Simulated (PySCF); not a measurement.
Geometry (Å), X unknown:
```csv
atom,x,y,z
X1,0.00,0.00,0.00
C2,-0.01,0.00,1.98
O3,-0.03,0.01,3.12
C4,0.01,0.01,-1.98
O5,0.01,0.02,-3.11
C6,1.98,0.00,0.00
O7,3.12,0.00,-0.01
C8,-1.98,-0.01,-0.01
O9,-3.11,-0.03,-0.02
C10,-0.01,1.98,0.01
O11,-0.01,3.11,0.01
C12,0.01,-1.98,0.00
O13,0.02,-3.11,0.01
```

Total charge 0, multiplicity 1, GFN2-xTB geometry.

GIAO shieldings of the other atoms, PBE, x2c-TZVPall-2c with free s on X and pcSseg-1 elsewhere, two-component X2C with screened spin–orbit coupling, gas phase (PySCF).

| atoms | spin-free (ppm) | with spin–orbit (ppm) |
| --- | --- | --- |
| O3/O5/O7/O9/O11/O13 | -71.7 | -71.1 |
| C2/C4/C6/C8/C10/C12 | -18.9 | -14.7 |

The difference holds spin–orbit coupling.

Problem. What is X, and roughly what is its own shielding with spin–orbit coupling?

Solution. X is molybdenum (Mo); σ = 2161 ppm at X1. The compound is `[O+]#[C-]->[Mo](<-[C-]#[O+])(<-[C-]#[O+])(<-[C-]#[O+])(<-[C-]#[O+])<-[C-]#[O+]`, C6MoO6.

Time and hardware: of two timed runs behind this (inputs of 13 atoms), the shorter took 83 s of wall time and the longer 4 min, on one thread of Arm Neoverse V1. The hosts were shared with other jobs.
